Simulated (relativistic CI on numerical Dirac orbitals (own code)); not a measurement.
# Energy levels of Th²⁰⁺

Computed by Dirac-Coulomb-Breit CI, orbitals from a KLI potential per configuration, QED by a radiative potential, unscaled Slater integrals (own radial code, finite nucleus).

CI space (outside the closed core [Kr] 4d10 4f14): 5s²5p⁶5d², 5s²5p⁶5d5f, 5s²5p⁵5d³, 5s²5p⁶5d6s, 5s²5p⁶5d5g, 5s5p⁶5d³, 5s²5p⁵5d²5f, 5s²5p⁶5d6p, 5s²5p⁶5f6s, 5s²5p⁶6s6p, 5s²5p⁶5d6d, 5s5p⁶5d²5f, 5s²5p⁵5d²5g, 5s²5p⁵5d²6s, 5s²5p⁶5d7s, 5s²5p⁶5f5g, 5s²5p⁶5d6f, 5s5p⁶5d²5g, 5s²5p⁵5d²6p, 5s²5p⁶5d7p, 5s²5p⁶5g6p, 5s²5p⁶5f², 5s²5p⁵5f³, 5s²5p⁶6s², 5s²5p⁵5f6s², 5s²5p⁶5g², 5s²5p⁵5f5g², 5p⁶5d⁴, 5p⁵5d⁵, 5p⁵5d⁴5f, 5s²5p⁶5f6p, 5s²5p⁵5f²6p, 5s²5p⁶6p², 5s²5p⁵5f6p², 5s²5p⁶5g6s, 5s²5p⁵5f5g6s. Double excitations out of closed p, d and f shells are left out; levels of such configurations are missing from the list, as are those of other unlisted configurations, and high levels can miss mixing partners. These lack a partner that the ground configuration has and come out too high: 5s5p⁶5d²5f, 5s²5p⁵5d²5g, 5s²5p⁵5d²6s, 5s5p⁶5d²5g, 5s²5p⁵5d²6p.

The lowest level is 5s²5p⁶5d² ³F2, with 77 % of that term; Hund's rules for 5s²5p⁶5d² give ³F with J = 2, in agreement.

```tsv
No.	Configuration	Term	J	E (cm⁻¹)	%	Landé g
1	5s²5p⁶5d²	³F	2	0	77	0.753
2	5s²5p⁶5d²	³P	0	36730	77	
3	5s²5p⁶5d²	³F	3	66514	99	1.082
4	5s²5p⁶5d²	³P	2	84119	49	1.185
5	5s²5p⁶5d²	¹G	4	88938	60	1.098
6	5s²5p⁶5d²	³P	1	89647	99	1.500
7	5s²5p⁶5d²	³F	4	148156	60	1.149
8	5s²5p⁶5d²	³P	2	160127	48	1.224
9	5s²5p⁶5d²	¹S	0	206634	77	
10	5p⁵5d³(4F)	⁵F°	2	744823	26	1.127
11	5p⁵5d³(4F)	⁵D°	1	750818	36	0.989
12	5p⁵5d³(4F)	⁵D°	0	760030	68	
13	5p⁵5d³(2D)	³F°	3	768164	22	1.081
14	5p⁵5d³(4F)	⁵D°	3	795147	33	1.316
15	5p⁵5d³(4P)	⁵S°	2	803054	38	1.679
16	5p⁵5d³(4F)	⁵F°	4	804974	34	1.235
17	5p⁵5d³(2G)	³F°	2	814573	42	1.031
18	5p⁵5d³(4F)	⁵D°	1	819156	39	0.919
19	5p⁵5d³(4F)	⁵G°	5	820977	29	1.201
20	5p⁵5d³(2H)	³G°	3	824310	44	1.002
21	5p⁵5d³(2G)	³F°	4	824969	33	1.177
22	5p⁵5d³(2G)	³H°	6	828546	45	1.153
23	5p⁵5d³(4P)	³P°	0	828608	48	
24	5p⁵5d³(4F)	³G°	4	840383	28	1.120
25	5p⁵5d³(4F)	³G°	3	844262	23	1.183
26	5p⁵5d³(4P)	³D°	2	844711	30	1.203
27	5p⁵5d³(2P)	³S°	1	844754	34	1.626
28	5p⁵5d³(2G)	³G°	5	860621	34	1.113
29	5p⁵5d³(4P)	⁵D°	4	865027	41	1.234
30	5p⁵5d³(2F)	³G°	4	873015	28	1.196
```

Energies count from the lowest computed level; ° marks odd parity. Percentages are summed over parent terms; the parents shown are those of the largest component, closed shells are left out there.

The mean weight of the leading LS term, summed over parents, in these 30 levels is 47 %, and that of the leading jj configuration (from the same eigenvectors) 90 %, so jj coupling describes them better and the LS labels are nominal.

At this charge energies of transitions that change n are usually good to better than 1 %, and those within a shell (Δn = 0) to a few per cent. Terms inside the open d or f shell come out 10 to 20 % too wide with unscaled integrals.

LS names give the leading component of a level, which can be under half, so a name can repeat, a term be missing and a line seem to break the LS rules.

Run time: the run behind this needed 11 s of wall time on one thread of Arm Neoverse V1. The host was shared with other jobs, which can slow a run.
